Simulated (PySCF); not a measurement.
Several orderings of computed values.

Each SMILES stands for a single optimised conformer of the isolated species, non-relativistic unless stated; the electronic structure was computed with PySCF and density fitting.

The conformers computed, where there is a choice (atom-mapped SMILES and torsion angles):
- `[CH3:1][CH2:2][P:3]1[CH:4]=[C:5]1[c:6]1[cH:7][cH:8][cH:9][cH:10][cH:11]1`: C1–C2–P3–C4 128°, C4–C5–C6–C7 -177°
- `[CH2:1]=[C:2]([CH3:3])[C:4]([CH3:5])=[N+:6]([CH3:7])[CH3:8]`: C1–C2–C4–C5 -125°
- `[H]/[N:1]=[CH:2]\[c:3]1[cH:4][cH:5][c:6]([NH2:7])[s:8]1`: N1–C2–C3–C4 180°, H–N7–C6–C5 164°, H–N7–C6–C5 23°
- `[CH3:1][CH:2]([CH3:3])[O:4][Si@H:5]([CH3:6])[OH:7]`: C1–C2–O4–Si5 -140°, C2–O4–Si5–C6 -58°, H–O7–Si5–O4 -30°
- `[CH:1]#[C:2][SiH2:3][NH:4][CH2:5]/[CH:6]=[CH:7]/[CH:8]([F:9])[F:10]`: C2–Si3–N4–C5 168°, Si3–N4–C5–C6 -128°, N4–C5–C6–C7 6°, C6–C7–C8–F9 118°
- `[CH3:1][CH2:2][PH2+:3][C:4]#[C:5][P:6]([CH3:7])[CH2:8][OH:9]`: C1–C2–P3–C4 -179°, C5–P6–C8–O9 48°, H–O9–C8–P6 170°

The conformers of `C#C[C@@]1(Cl)[SiH2]CC[C@@H]1F`, `NP1(=N[SiH3])CCOCC1`, `C1=C(c2ccccc2)PCC1` and `C=CC1CC[NH2+]CC1` aren't listed.

(1) Rank by smallest rotational constant, highest first (GFN2-xTB).
A. `CCP1C=C1c1ccccc1`
B. `[H]/N=C\C1=CC=C(N)S1`
C. `C=C(C)C(C)=[N+](C)C`
D. `CC(C)O[Si@H](C)O`
E. `C#C[SiH2]NC/C=C/C(F)F`
F. `C=[P@@]1(C)C=Cc2ccccc21`

(2) Give the two extremes of that set in cm⁻¹.

(3) Rank by HOMO energy, lowest first (PBE0/pcSseg-1 at GFN2-xTB geometries).
A. `C1=C(c2ccccc2)PCC1`
B. `C#C[C@@]1(Cl)[SiH2]CC[C@@H]1F`
C. `NP1(=N[SiH3])CCOCC1`
D. `C=CC1CC[NH2+]CC1`
E. `C(O)P(C#C[PH2+]CC)C`
F. `C=[P@@]1(C)C=Cc2ccccc21`
G. `CCP1C=C1c1ccccc1`

(4) Rank by dipole moment, lowest first (PBE0/pcSseg-1 at GFN2-xTB geometries).
A. `CCP1C=C1c1ccccc1`
B. `c1cccc2C=C[P@](C)(=C)c12`
C. `s1c(ccc1N)/C=N\[H]`
D. `CC(C)O[Si@H](C)O`

(5) Give the two extremes of that set in atomic units.

(6) Rank by HOMO–LUMO gap, lowest first (PBE0/pcSseg-1 at GFN2-xTB geometries).
A. `CCP1C=C1c1ccccc1`
B. `NP1(=N[SiH3])CCOCC1`
C. `C#C[C@@]1(Cl)[SiH2]CC[C@@H]1F`
D. `C=[P@@]1(C)C=Cc2ccccc21`
E. `C([SiH2]NC/C=C/C(F)F)#C`
F. `C=C(C)C(C)=[N+](C)C`

Results:

(1) C (1.208 GHz), D (1.062 GHz), B (0.976 GHz), F (0.666 GHz), A (0.481 GHz), E (0.361 GHz).

(2) `C#C[SiH2]NC/C=C/C(F)F`: 0.0121 cm⁻¹; `C=C(C)C(C)=[N+](C)C`: 0.0403 cm⁻¹.

(3) D (-10.91 eV), E (-10.64 eV), B (-7.60 eV), C (-6.60 eV), A (-6.36 eV), G (-6.18 eV), F (-5.33 eV).

(4) D (1.66 D), A (1.87 D), B (2.96 D), C (5.35 D).

(5) `CC(C)O[Si@H](C)O`: 0.65 au; `[H]/N=C\c1ccc(N)s1`: 2.11 au.

(6) D (3.64 eV), A (4.76 eV), F (5.66 eV), E (6.81 eV), C (7.02 eV), B (7.39 eV).

Run times: 11 timed runs behind this (PBE0/pcSseg-1 NMR shielding; inputs of 14 to 22 atoms) needed 13 s to 2.4 min of wall time each (median 95 s), on one thread of various AMD EPYC, Arm Neoverse and Intel Xeon processors (where recorded). Some hosts were shared with other jobs, which can slow a run.
